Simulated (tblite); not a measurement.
C$_{2}$H$_{3}$S (SMILES [CH]1CS1), doublet, at a GFN2-xTB geometry; GFN1-xTB (tblite 0.6.0).

Input for tblite:
```
$ tblite run mol.xyz --method gfn1 --charge 0 --spin 1 --etemp 2000 --json tblite.json --no-restart

# file mol.xyz
6

C      0.05294100    -0.72357840    -0.77568242
S     -0.04899591    -0.07457410     0.80861060
C     -0.03531601     0.72953333    -0.83481913
H      0.83595114    -1.37166937    -1.11628781
H      0.82720979     1.35163118    -1.06004096
H     -0.98497645     1.17749431    -1.09843144
```

**Question.** Write the output that tblite gives for this input, abridged.

**Answer.** 
```
xTB calculator
 | screened Coulomb repulsion
 | Coulomb electrostatics
 |  * isotropic Klopman-Ohno-Mataga-Nishimoto electrostatics
 |  * onsite third-order electrostatics
 | DFT-D3(BJ) dispersion correction

halogen bonding energy    0.0000000000000E+00 Eh
repulsion energy          9.5390184395461E-02 Eh
dispersion energy        -1.4595993942278E-03 Eh
number of electrons       1.7000000000000E+01 e
integral cutoff           1.9731147476801E+01 bohr

------------------------------------------------------------
  cycle        total energy    energy error   density error
------------------------------------------------------------
      1     -9.408214445775  -9.5021450E+00   5.0673451E-01
      2     -9.411433003677  -3.2185579E-03   3.5642951E-01
      3     -9.377022197564   3.4410806E-02   1.8439001E-01
      4     -9.424498954681  -4.7476757E-02   1.2910337E-02
      5     -9.424689052125  -1.9009744E-04   1.1615524E-03
      6     -9.424685549398   3.5027271E-06   2.1579544E-03
      7     -9.424688027696  -2.4782983E-06   1.5200794E-03
      8     -9.424690260531  -2.2328348E-06   2.7969948E-05
      9     -9.424690261262  -7.3173823E-10   2.2933848E-06
------------------------------------------------------------

electronic energy        -9.5186208462637E+00 Eh
total energy             -9.4246902612624E+00 Eh

Post processing:
 | Mayer-Wiberg bond orders

[Info] JSON dump of results written to 'tblite.json'
```
